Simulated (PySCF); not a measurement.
Species: C6H11F3.
Cartesian coordinates in Å at the PBE0-D3(BJ)/def2-SVP level; atoms count from 1:
```
atom  x, y, z in Å
C1    -1.7810   -0.3065   -0.6382
C2    -0.4566    0.0688    0.0322
C3    -0.2911    1.5898    0.0301
C4    -0.5281   -0.4327    1.4697
F5     0.5955   -0.0835    2.1876
C6     0.6703   -0.6365   -0.7417
C7     2.0944   -0.4611   -0.2705
F8     2.5057    0.8218   -0.4312
F9     2.8971   -1.2343   -1.0446
H10   -1.9434   -1.3964   -0.6393
H11   -1.7903    0.0334   -1.6846
H12   -2.6336    0.1661   -0.1263
H13    0.5983    1.8990    0.5928
H14   -1.1726    2.0692    0.4843
H15   -0.1894    1.9693   -0.9978
H16   -0.6245   -1.5327    1.4962
H17   -1.4030    0.0064    1.9791
H18    0.4788   -1.7224   -0.7493
H19    0.6542   -0.3083   -1.7947
H20    2.2584   -0.7396    0.7812
```

Computed with PySCF at PBE0/pcSseg-1, non-relativistic, on one gas-phase PBE0-D3(BJ)/def2-SVP geometry that isn't relaxed in the solvent. The solvent is an IEF-PCM continuum (cavity from Bondi-type radii × 1.2). The model holds no explicit solvent molecules, cavitation or dispersion.

```
run  E − E(gas) (kcal/mol)  HOMO (eV)  HOMO–LUMO gap (eV)  dipole (D)
gas                   0.00      -9.05               10.11        3.36
  P                  -4.06      -8.89               10.37        4.04
  Q                  -4.70      -8.87               10.41        4.15
```

**Question.** The runs were made in acetone and tetrahydrofuran. Which run belongs to which solvent?

**Answer.** P = tetrahydrofuran, Q = acetone. The dielectric constants are 7.426 (tetrahydrofuran), 20.49 (acetone), and the energy falls further as ε rises. In this model the ground state sees the solvent through ε alone.

**Question.** How constant is the ratio of the lowering to (ε − 1)/(2ε + 1)?

**Answer.** 
```csv
solvent,(ε − 1)/(2ε + 1),E − E(gas) (kcal/mol),ratio (kcal/mol),polarisation term (kcal/mol)
tetrahydrofuran,0.405,-4.06,-10.0,-4.55
acetone,0.464,-4.70,-10.1,-5.37
```

The ratio changes by +1.2 % in size from tetrahydrofuran to acetone. The polarisation term is half the interaction of the solute with the induced surface charges.

Cost: 3 timed runs behind this (PBE0/pcSseg-1 NMR shielding; inputs of 20 atoms) needed 70 to 73 s of wall time each, on one thread of Arm Neoverse N1. The hosts were shared, so the times are rough.
